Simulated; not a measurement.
Coulomb parameter of the 5f shell of the fermium ion Fm2+ in the model configuration [Rn] 5f10 6d2, as a second difference U = [E(n + 0.5) + E(n - 0.5) - 2 E(n)] / (0.5)^2 with all orbitals relaxed. "Bare": the charge of the atom changes with n. "Screened": the 6d shell takes up the change at fixed total charge, which measures U(5f,5f) + U(6d,6d) - 2 U(5f,6d). Method: Dirac Kohn-Sham, PBE, spin-unpolarised, spherical densities, point nucleus; open shells are shared between the two j in proportion to 2j + 1; computed with a radial shooting solver on a logarithmic mesh with Libxc functionals.

| case | configuration | E - E(n) (eV) |
|---|---|---|
| start | [Rn] 5f10 6d2 | 0.000 |
| bare +0.5 | [Rn] 5f10.5 6d2 | -12.523 |
| bare -0.5 | [Rn] 5f9.5 6d2 | 16.204 |
| screened +0.5 | [Rn] 5f10.5 6d1.5 | -5.904 |
| screened -0.5 | [Rn] 5f9.5 6d2.5 | 6.734 |

U(bare) = 14.727 eV, U(screened by 6d) = 3.322 eV.

Cost: 5 timed runs behind this needed 0.24 to 0.25 s of wall time each (median 0.25 s), on one thread (processor not recorded).
